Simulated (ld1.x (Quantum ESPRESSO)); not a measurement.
## astatine (At): TM pseudisation with LDA (PZ), scalar-relativistic reference atom.

ld1.x (Quantum ESPRESSO) 7.5 was run on this input:

```
&input
   title='At', zed=85., rel=1, dft='PZ', iswitch=3,
   config='[Xe] 4f14 5d10 6s2 6p5',
   nld=3, rlderiv=2.00, eminld=-5.0, emaxld=5.0, deld=0.02
 /
 &inputp
   pseudotype=2, tm=.true., lloc=2,
   nlcc=.true.,
   file_pseudopw='At.UPF', file_wfcaegen='ae.wfc', file_wfcncgen='nc.wfc', file_beta='beta', file_chi='chi'
 /
3
6S  1  0   2.00   0.00  1.45  1.45  0.0
6P  2  1   5.00   0.00  1.85  1.85  0.0
5D  3  2  10.00   0.00  1.35  1.35  0.0
 &test
   configts(1)='5d10 6s2 6p5'
 /
```

Command:

```bash
ld1.x < At.in > At.out
```

Resulting log (shortened: banner, matrices, multipoles, cross overlaps and the repeated all-electron block are left out):

```
Program LD1 v.7.5
     --------------------------- All-electron run ----------------------------

     At
     scalar relativistic calculation

     atomic number is 85.00
     dft =PZ   lsd =0 sic =0 latt =0  beta=0.20 tr2=1.0E-14
     Exchange-correlation= PZ
                           (   1   1   0   0   0   0   0)
     mesh =1285 r(mesh) = 100.21809 a.u. xmin = -7.00 dx = 0.01250
     1 Ry =  13.60569312 eV, c = 137.03599908

     n l     nl                  e(Ry)          e(Ha)          e(eV)
     1 0     1S 1( 2.00)     -7046.3846     -3523.1923    -95870.9470
     2 0     2S 1( 2.00)     -1277.5264      -638.7632    -17381.6319
     2 1     2P 1( 6.00)     -1086.5994      -543.2997    -14783.9384
     3 0     3S 1( 2.00)      -311.6756      -155.8378     -4240.5624
     3 1     3P 1( 6.00)      -257.5354      -128.7677     -3503.9471
     4 0     4S 1( 2.00)       -73.3487       -36.6743      -997.9593
     4 1     4P 1( 6.00)       -55.6203       -27.8102      -756.7533
     3 2     3D 1(10.00)      -204.8528      -102.4264     -2787.1641
     5 0     5S 1( 2.00)       -13.7244        -6.8622      -186.7305
     5 1     5P 1( 6.00)        -8.5923        -4.2962      -116.9044
     4 2     4D 1(10.00)       -35.9057       -17.9528      -488.5219
     4 3     4F 1(14.00)       -14.3215        -7.1608      -194.8542
     5 2     5D 1(10.00)        -2.9204        -1.4602       -39.7343
     6 0     6S 1( 2.00)        -1.4452        -0.7226       -19.6632
     6 1     6P 1( 5.00)        -0.5038        -0.2519        -6.8543

     final scf error:  4.0E-15 reached in  28 iterations

     Etot =  -45711.929594 Ry,  -22855.964797 Ha, -621942.486114 eV

     Ekin =   52245.884097 Ry,   26122.942049 Ha,  710841.465964 eV
     Encl = -114594.920005 Ry,  -57297.460003 Ha,-1559143.315043 eV
     Eh   =   17435.586955 Ry,    8717.793477 Ha,  237223.245526 eV
     Exc  =    -798.480641 Ry,    -399.240320 Ha,  -10863.882561 eV

     normalization and overlap integrals

     s(1S/1S) =  1.000000  <r> =   0.0153  <r2> =    0.0003  r(max) =   0.0093
     s(2S/2S) =  1.000000  <r> =   0.0643  <r2> =    0.0049  r(max) =   0.0541
     s(2P/2P) =  1.000000  <r> =   0.0588  <r2> =    0.0042  r(max) =   0.0454
     s(3S/3S) =  1.000000  <r> =   0.1660  <r2> =    0.0315  r(max) =   0.1526
     s(3P/3P) =  1.000000  <r> =   0.1686  <r2> =    0.0330  r(max) =   0.1545
     s(4S/4S) =  1.000000  <r> =   0.3634  <r2> =    0.1490  r(max) =   0.3438
     s(4P/4P) =  1.000000  <r> =   0.3887  <r2> =    0.1716  r(max) =   0.3660
     s(3D/3D) =  1.000000  <r> =   0.1529  <r2> =    0.0273  r(max) =   0.1249
     s(5S/5S) =  1.000000  <r> =   0.7878  <r2> =    0.6946  r(max) =   0.7370
     s(5P/5P) =  1.000000  <r> =   0.8947  <r2> =    0.9009  r(max) =   0.8145
     s(4D/4D) =  1.000000  <r> =   0.4066  <r2> =    0.1906  r(max) =   0.3706
     s(4F/4F) =  1.000000  <r> =   0.4178  <r2> =    0.2072  r(max) =   0.3270
     s(5D/5D) =  1.000000  <r> =   1.1235  <r2> =    1.4504  r(max) =   0.9703
     s(6S/6S) =  1.000000  <r> =   1.9474  <r2> =    4.2769  r(max) =   1.7029
     s(6P/6P) =  1.000000  <r> =   2.6292  <r2> =    7.9520  r(max) =   2.1594

     ------------------------ End of All-electron run ------------------------

     --------------------- Generating NC pseudopotential ---------------------

      Generating local pot.: lloc=2, matching radius rcloc =   1.3500

      Computing core charge for nlcc:

       r > 0.78 : true rho core
       r < 0.78 : rho core = a sin(br)/r    a=  38.93  b=   3.12

      Integrated core pseudo-charge :  15.77

      Wfc   6S  rcut= 1.466  Using Troullier-Martins method

      Wfc   6P  rcut= 1.836  Using Troullier-Martins method

     ------------------- End of pseudopotential generation -------------------

     Computing logarithmic derivative in   1.99096
     Computing logarithmic derivative in   1.99096
     Computing the partial wave expansion
     R is outside the sphere for l=    0 j= 0.00
     R is outside the sphere for l=    1 j= 0.00
       no projector for channel:   2

     ---------------------- Testing the pseudopotential ----------------------

     At
     scalar relativistic calculation

     atomic number is 85.00   valence charge is 17.00
     dft =PZ   lsd =0 sic =0 latt =0  beta=0.20 tr2=1.0E-14
     mesh =1285 r(mesh) = 100.21809 xmin = -7.00 dx = 0.01250

     n l     nl             e AE (Ry)        e PS (Ry)    De AE-PS (Ry)
     3 2     5D   1(10.00)       -2.92042       -2.92045        0.00003
     1 0     6S   1( 2.00)       -1.44522       -1.44521       -0.00000
     2 1     6P   1( 5.00)       -0.50378       -0.50378       -0.00000

     eps = 2.5E-15  iter = 21

     Etot =  -45711.929594 Ry,  -22855.964797 Ha, -621942.486114 eV
     Etotps =  -229.641271 Ry,    -114.820636 Ha,   -3124.428663 eV

     Ekin =      96.486887 Ry,      48.243443 Ha,    1312.770969 eV
     Encl =    -432.163865 Ry,    -216.081933 Ha,   -5879.888932 eV
     Ehrt =     162.058300 Ry,      81.029150 Ha,    2204.915493 eV
     Ecxc =     -63.405798 Ry,     -31.702899 Ha,    -862.679831 eV
     (Ecc =     -36.556743 Ry,     -18.278371 Ha,    -497.379825 eV)
     Epseu=       7.383206 Ry,       3.691603 Ha,     100.453639 eV

     ---------------------- End of pseudopotential test ----------------------
```

Note: ghost states, extra bound levels that the all-electron valence spectrum of the same l lacks: s at -102.4 eV, p at -31.2 eV. A true bound ghost makes a file unfit for plane-wave use.

Generation and configuration tests took about 1.8 s on one core of a shared server CPU.
